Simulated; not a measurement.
Calculated with an electronic-structure code (gas phase, PBE0-D4/def2-TZVP geometries, no zero-point term in ΔE). CCSD(T)/CBS adds triple-zeta CCSD(T) − MP2 to the extrapolated MP2 energy (def2 sets, frozen cores). DFT in def2-TZVPP. One conformer a species, not always the lowest.

Consider the redistribution: `CC(C)O[SiH](F)F` + `BO[SiH2]F` → `F[SiH2]O[SiH](F)F` + `BOC(C)C`.

| level | ΔE (kJ/mol) |
| --- | --- |
| r2SCAN-D4 | -35.0 |
| ωB97X-V | -33.0 |
| B2PLYP | -36.0 |
| SCS-MP2/def2-TZVPP | -35.3 |
| CCSD/def2-TZVPP | -35.4 |
| CCSD(T)/def2-TZVPP | -35.8 |
| SCS-MP2/def2-QZVPP | -35.5 |
| HF/CBS(def2) | -33.6 |

**Question.** What does CCSD(T)/CBS give? (Estimate.)

**Answer.** The program gave: -35.4 kJ/mol. The listed levels differ from it by 0.4, 2.4, -0.6, 0.1, 0.0, -0.4, -0.1, 1.8 kJ/mol.

Largest T1 diagnostic among the species: 0.013.

In def2-TZVPP, CCSD(T) changes the Hartree–Fock value by −3.1 kJ/mol (the triples alone add −0.4 kJ/mol) and MP2 changes it by −3.0 kJ/mol.

CCSD(T)/CBS has its own doubt, a few kJ/mol and more with outer-core shells, so smaller differences from it don't rank the levels.

Wall-clock times of runs on species here: CCSD(T)/def2-TZVPP single point (4 runs), 10 s to 3.8 min each. They ran on 2 to 4 threads of AMD EPYC 7R13 or Arm Neoverse V1 (where recorded), plus one NVIDIA H100 GPU for one of the runs. Some shared hosts and GPUs; development build.
